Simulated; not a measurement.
Neutral bohrium, 107 electrons, occupied as [Rn] 5f14 6d5 7s2. Calculated with a radial shooting solver on a logarithmic mesh with Libxc functionals: non-relativistic Kohn-Sham, PBE, spin-polarised, spherical densities, point nucleus; open shells are filled with parallel spins first (spin-orbit coupling, left out, can overturn this in heavy ions); relativity is left out, which matters for an element this heavy.

Unscreened Slater integrals over Kohn-Sham orbitals (cm^-1). They are taken over the spin-up orbitals.

integral,value
"F0(7s,7s)",54642
"F0(7s,6d)",65489
"G2(7s,6d)",13531
"F0(7s,6p)",68456
"G1(7s,6p)",4084.4
"F0(7s,5f)",71333
"G3(7s,5f)",1986.7
"F0(6d,6d)",98714
"F2(6d,6d)",51928
"F4(6d,6d)",34467
"F0(6d,6p)",113010
"F2(6d,6p)",56542
"G1(6d,6p)",67004
"G3(6d,6p)",41817
"F0(6d,5f)",125380
"F2(6d,5f)",34422
"F4(6d,5f)",16572
"G1(6d,5f)",11390
"G3(6d,5f)",10178
"G5(6d,5f)",8174.6
"F0(6p,6p)",137120
"F2(6p,6p)",75349
"F0(6p,5f)",164090
"F2(6p,5f)",60444
"G2(6p,5f)",25469
"G4(6p,5f)",20747
"F0(5f,5f)",251050
"F2(5f,5f)",127620
"F4(5f,5f)",84819
"F6(5f,5f)",62918

Derived for the open shells (J is the average intra-shell exchange parameter used in DFT+U). 6d: Racah B = F2/49 - 5 F4/441 = 669.0 cm^-1, C = 35 F4/441 = 2736 cm^-1, C/B = 4.09, F4/F2 = 0.664, J = (F2 + F4)/14 = 6171 cm^-1.

Timing: the calculation behind this took 0.33 s of wall time on one thread (processor not recorded).
